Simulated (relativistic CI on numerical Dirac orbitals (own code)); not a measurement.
## Level scheme of Db XCII

Method of calculation: Dirac-Coulomb-Breit CI, separate exchange-only KLI orbitals for each configuration, model QED, unscaled Slater integrals (own radial code, finite nucleus).

CI space (outside the closed core [Ne]): 3s2.3p2, 3s2.3p.3d, 3s.3p3, 3s2.3d2, 3p4, 3s.3p2.3d, 3p2.3d2, 3s.3p.3d2, 3p3.3d, 3s2.3d.4s, 3s2.3d.4p, 3s2.3p.4s, 3s2.3p.4p, 3s.3p.3d.4s, 3p3.4s, 3s2.3p.4d, 3s.3p.3d.4p, 3s2.3p.4f, 3p3.4p, 3s.3p2.4s, 3p2.3d.4s, 3s.3p2.4p, 3p2.3d.4p, 3s.3p2.4d, 3s2.4s2, 3s.3p2.4f, 3s2.3p.5s, 3s2.4s.4p, 3s2.3p.5p, 3s2.3p.5d, 3s2.4p2, 3s2.3p.5f, 3s2.3p.5g, 3s.3p.4s2, 3s.3p.4s.4p, 3s.3p2.5s. Levels of other configurations are missing.

The lowest level is 3s2.3p2 3P_0, with 67 % of that term; Hund's rules for 3s2.3p2 give 3P with J = 0, in agreement.

```
No.  Configuration  Term  J   E (eV)    %  Landé g  Lifetime (s)        jj configuration (%)
  1        3s2.3p2    3P  0     0.00   67                                      3p1/2^2 (100)
  2        3s2.3p2    3P  1  2074.51  100    1.474      2.05e-11           3p1/2 3p3/2 (100)
  3        3s2.3p2    1D  2  2087.06   66    1.135      2.07e-10           3p1/2 3p3/2 (100)
  4         3s.3p3   3P°  2  2381.37   47    1.453      1.32e-11               3s 3p3/2 (96)
  5         3s.3p3   1P°  1  2413.46   22    1.017      1.08e-13               3s 3p3/2 (67)
  6      3s2.3p.3d   3F°  2  2416.35   73    0.756      3.26e-11            3p1/2 3d3/2 (96)
  7      3s2.3p.3d   3D°  1  2504.26   34    0.916      6.38e-15            3p1/2 3d3/2 (67)
  8      3s.3p2.3d    3D  1  2731.91   48    0.460      6.97e-12      3s 3p1/2^2 3d3/2 (100)
  9      3s.3p2.3d    3D  2  2744.59   30    1.079      6.56e-12      3s 3p1/2^2 3d3/2 (100)
 10      3s2.3p.3d   3P°  2  2854.52   48    1.265      4.36e-13            3p1/2 3d5/2 (99)
 11      3s2.3p.3d   3F°  3  2858.89   46    1.082      5.29e-13           3p1/2 3d5/2 (100)
 12      3s.3p2.3d    3D  3  3163.15   39    1.310      5.16e-13      3s 3p1/2^2 3d5/2 (100)
 13      3s.3p2.3d    3D  2  3187.27   26    1.031      4.85e-13      3s 3p1/2^2 3d5/2 (100)
 14        3s2.3p2    3P  2  4176.57   66    1.301      4.85e-12                3p3/2^2 (99)
 15        3s2.3p2    1S  0  4208.55   66               6.06e-12                3p3/2^2 (99)
 16         3s.3p3   3D°  2  4435.76   50    1.489      7.24e-14       3s 3p1/2 3p3/2^2 (93)
 17         3s.3p3   3D°  3  4467.47   94    1.288      1.08e-13       3s 3p1/2 3p3/2^2 (94)
 18         3s.3p3   3P°  0  4477.74   75               8.13e-14       3s 3p1/2 3p3/2^2 (75)
 19         3s.3p3   1D°  2  4496.08   43    1.106      3.62e-14       3s 3p1/2 3p3/2^2 (56)
 20         3s.3p3   3P°  1  4502.00   21    1.212      5.92e-14       3s 3p1/2 3p3/2^2 (63)
 21         3s.3p3   3P°  1  4529.10   36    1.302      1.00e-14       3s 3p1/2 3p3/2^2 (99)
 22      3s2.3p.3d   3F°  3  4553.29   49    1.054      1.51e-14            3p3/2 3d3/2 (94)
 23      3s2.3p.3d   3P°  0  4574.10   75               9.09e-15            3p3/2 3d3/2 (75)
 24      3s2.3p.3d   3P°  1  4575.06   34    1.134      6.86e-15            3p3/2 3d3/2 (63)
 25         3s.3p3   1D°  2  4578.84   34    1.038      5.74e-15            3p3/2 3d3/2 (50)
 26      3s.3p2.3d    5F  2  4761.11   36    1.064      4.27e-13   3s 3p1/2 3p3/2 3d3/2 (90)
 27      3s.3p2.3d    5D  0  4768.17   77               2.19e-12   3s 3p1/2 3p3/2 3d3/2 (97)
 28      3s.3p2.3d    5D  1  4771.34   47    1.075      5.16e-13  3s 3p1/2 3p3/2 3d3/2 (100)
 29      3s.3p2.3d    5F  3  4780.75   39    1.092      4.43e-13   3s 3p1/2 3p3/2 3d3/2 (99)
 30      3s.3p2.3d    3G  4  4808.60   33    1.111      4.51e-12   3s 3p1/2 3p3/2 3d3/2 (99)
 31            3p4    3P  2  4813.07   31    1.252      5.41e-14   3s 3p1/2 3p3/2 3d3/2 (51)
 32      3s.3p2.3d    3F  2  4826.85   48    0.899      3.29e-14   3s 3p1/2 3p3/2 3d3/2 (81)
 33            3p4    1S  0  4838.50   34               4.84e-14                3p3/2^2 (52)
 34      3s.3p2.3d    1F  3  4844.75   25    1.092      1.32e-14  3s 3p1/2 3p3/2 3d3/2 (100)
 35      3s.3p2.3d    3P  1  4853.66   21    1.245      1.23e-14   3s 3p1/2 3p3/2 3d3/2 (99)
 36      3s.3p2.3d    3G  3  4856.58   28    1.051      1.26e-14   3s 3p1/2 3p3/2 3d3/2 (99)
 37      3s.3p2.3d    3D  1  4858.74   41    1.122      1.20e-14  3s 3p1/2 3p3/2 3d3/2 (100)
 38      3s.3p2.3d    3D  2  4867.65   25    1.213      8.46e-15   3s 3p1/2 3p3/2 3d3/2 (80)
 39        3s2.3d2    3F  2  4898.60   23    0.981      6.34e-15   3s 3p1/2 3p3/2 3d3/2 (46)
 40      3s.3p2.3d    3D  1  4907.35   35    0.992      6.17e-15   3s 3p1/2 3p3/2 3d3/2 (99)
 41        3s2.3d2    3P  0  4912.38   25               7.83e-15                3d3/2^2 (39)
 42      3s2.3p.3d   3F°  4  4920.51   99    1.221      1.22e-11            3p3/2 3d5/2 (99)
 43      3s2.3p.3d   1D°  2  4938.00   45    1.192      5.88e-13            3p3/2 3d5/2 (99)
 44        3s2.3d2    3F  2  4960.35   31    0.897      4.23e-15   3s 3p1/2 3p3/2 3d3/2 (50)
 45      3s2.3p.3d   3D°  3  4967.07   68    1.202      2.61e-13            3p3/2 3d5/2 (98)
```

Energies count from the lowest computed level; ° marks odd parity; lifetimes are radiative, by E1, M1, E2, M2 decay to levels of this space only. Filled j subshells are mostly left out of the jj labels.

The mean weight of the leading LS term, summed over parents, in these 45 levels is 47 %, and that of the leading jj configuration (from the same eigenvectors) 86 %, so jj coupling describes them better and the LS labels are nominal.

At this charge energies of transitions that change n are usually good to better than 1 %, and those within a shell (Δn = 0) to a few per cent.

LS names give the leading component of a level, which can be under half, so a name can repeat, a term be missing and a line seem to break the LS rules.

The run behind this took 3.1 s on one thread (processor not recorded).
